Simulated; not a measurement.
CO2 ··· SbH3

The pair of CO2 (SMILES O=C=O, atoms 1–3) and SbH3 (SMILES [SbH3], atoms 4–7), both closed shells, in one local arrangement (a lower one may exist), relaxed at PBE0-D4/def2-TZVP:

```
7
angstrom
O -1.0935 -0.0577 -1.9058
C 0.0461 -0.0524 -2.1096
O 1.1833 -0.0472 -2.3159
Sb -0.7370 0.0369 1.7561
H 0.5388 0.0782 2.8917
H 0.0192 1.2427 0.8108
H 0.0431 -1.2005 0.8728
```

Program: an electronic-structure code. Basis: def2-TZVPPD, with def2-QZVPPD for the basis limit. Cores are frozen in the correlated methods. Filled d shells of the heavier atoms are correlated. Core potentials replace the inner electrons of the atoms past krypton. The def2 sets are not built for correlating such inner shells, so the correlated values are less sure here. B3LYP uses VWN-RPA correlation. Extrapolation: Hartree–Fock as exp(−7.88 √X), correlation as X^−2.97. Interaction energies count from these two fragments, frozen as in the pair, with the counterpoise correction; negative means bound.

(1) What is the interaction energy by CCSD(T) at an estimated basis limit (MP2 extrapolated from triple and quadruple zeta, plus CCSD(T) − MP2 in triple zeta)? (Judge from chemistry; the value comes from the calculation.)

The T1 diagnostic stays at or below 0.019.

## Answers

(1) Computed: -1.30 kcal/mol. Hartree–Fock alone gives 0.38 kcal/mol at the basis limit, so without correlation the pair would not bind at this distance. It counts from the two fragments frozen as in the pair.

The same quantity by other methods in triple zeta, and each one's difference from that estimate:
| method | E_int (kcal/mol) | difference |
| --- | --- | --- |
| PBE-D4 | -1.43 | -0.13 |
| revPBE-D4 | -1.19 | 0.11 |
| BLYP-D4 | -1.24 | 0.07 |
| r2SCAN-D4 | -1.31 | -0.01 |
| B97M-V | -1.34 | -0.03 |
| PBE0-D4 | -1.33 | -0.03 |
| B3LYP-D4 | -1.35 | -0.05 |
| HSE06-D4 | -1.33 | -0.02 |
| wB97X-V | -1.33 | -0.02 |
| wB97M-V | -1.33 | -0.03 |
| B2PLYP | -0.39 | 0.92 |
| HF | 0.40 | 1.70 |
| MP2 | -1.21 | 0.10 |
| CCSD | -0.82 | 0.48 |
| CCSD(T) | -1.07 | 0.23 |
Differences are method less estimate.

Basis-set superposition shift (counterpoise-corrected less uncorrected): CCSD(T) 0.57; MP2 0.57; HF 0.03; PBE0-D4 0.03; wB97M-V 0.04 kcal/mol.

For scale, one of the runs: CCSD(T)/def2-TZVPPD, 224 basis functions, launched by `dft run in.yaml --threads 4 --pin off --events-out ev --progress --plain --max-ram 9574MiB`. The run took 40 s on 4 CPU threads of an AMD EPYC 9R45 (shared host), with 4.2 GiB of host memory at its peak.
